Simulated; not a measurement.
Isomers of CH4FNSi, relaxed with PBE0-D4/def2-TZVP; electronic energies, one conformer each and not always the lowest. Functionals use def2-TZVPP; CBS adds triple-zeta CCSD(T) − MP2 to the MP2 limit of def2-TZVPP and def2-QZVPP.

Q: Order them by energy at frozen-core CCSD(T)/CBS, lowest first. (Estimate.)
A. `F[SiH]1CN1`
B. `F/C=N/[SiH3]`
C. `C=N[SiH2]F`
D. `FC1N[SiH2]1`
E. `N=C(F)[SiH3]`

A: C (0.0 kJ/mol), A (62.7 kJ/mol), B (170.0 kJ/mol), E (226.0 kJ/mol), D (271.5 kJ/mol).

Q: How do B3LYP-D4, B3LYP, HF/CBS(def2), B2PLYP place them (kJ/mol, against `C=N[SiH2]F`)? (Estimate.)

A: Computed: 
| isomer | B3LYP-D4 | B3LYP | HF/CBS(def2) | B2PLYP |
| --- | --- | --- | --- | --- |
| `N=C(F)[SiH3]` | 216.4 | 216.2 | 243.0 | 222.9 |
| `F[SiH]1CN1` | 71.8 | 72.1 | 98.2 | 69.6 |
| `FC1N[SiH2]1` | 268.4 | 268.4 | 310.7 | 273.6 |
| `F/C=N/[SiH3]` | 158.5 | 157.7 | 172.1 | 162.4 |

B3LYP here is the variant with VWN-RPA as its local correlation; programs differ in this.

Wall-clock times of runs on species here (8 atoms): PBE0-D4/def2-TZVPP single point (5 runs), 1.7 to 3.7 s each; PBE0-D4/def2-TZVP vibrational analysis (5 runs), 64 to 98 s each. They ran on 2 threads of various AMD EPYC and Arm Neoverse processors. The hosts were shared with other jobs. The program was a development build.
